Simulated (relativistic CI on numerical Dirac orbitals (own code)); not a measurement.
# Lv6+: q coefficients and field-shift factors

Computed by Dirac-Coulomb-Breit CI, orbitals from a KLI potential per configuration, derivatives by finite differences, unscaled Slater integrals, QED left out (own radial code, finite nucleus).

CI space (outside the closed core [Rn] 5f14): 6d9 7s, 6d10, 6d8 7s2, 6d9 7p, 6d9 7d, 6d8 7s 6f, 6d8 7s 7p, 6d7 7s2 7p. Levels of other configurations are missing.

With x = (α/α₀)² − 1 an excitation energy changes as ω = ω₀ + qx; K = 2q/ω₀ is the relative enhancement. Terms are leading LS components, so labels can repeat. The field-shift factor is F = δν/δ⟨r²⟩ for the transition from the lowest level.

Lowest level 6d10 1S_0.

```tsv
Level	ω₀ (cm⁻¹)	q (cm⁻¹)	F (GHz/fm²)
6d9 7s 3D_3	56081.2	-339500	2910
6d9 7s 3D_2	63585.1	-337800	2900
6d9 7s 3D_1	101115.0	-305400	3000
6d9 7s 1D_2	105070.8	-336700	3230
6d8 7s2 3F_4	124387.9	-686500	5890
6d8 7s2 3P_2	138054.5	-645900	5560
6d8 7s2 3P_0	155949.6	-678800	5850
6d9 7p 3P°_2	159644.2	-311800	995
6d9 7p 3F°_3	163649.4	-300800	932
6d8 7s2 3F_3	166482.3	-654300	6000
6d8 7s2 3P_2	177293.1	-650800	5970
6d8 7s2 3P_1	181889.7	-654800	6000
6d8 7s2 1G_4	184486.7	-655800	6000
```

At this charge configurations can still be misplaced by up to about 7 % of their energy. Levels and lines within the n = 5 or 6 shells can be off by up to 10 % or somewhat more, and those that change n by about 2 %, since core polarisation is missing.

Which transition from the lowest level has the largest |K|?

6d9 7s 3D_3 at 56081.2 cm⁻¹, K = -12.1.
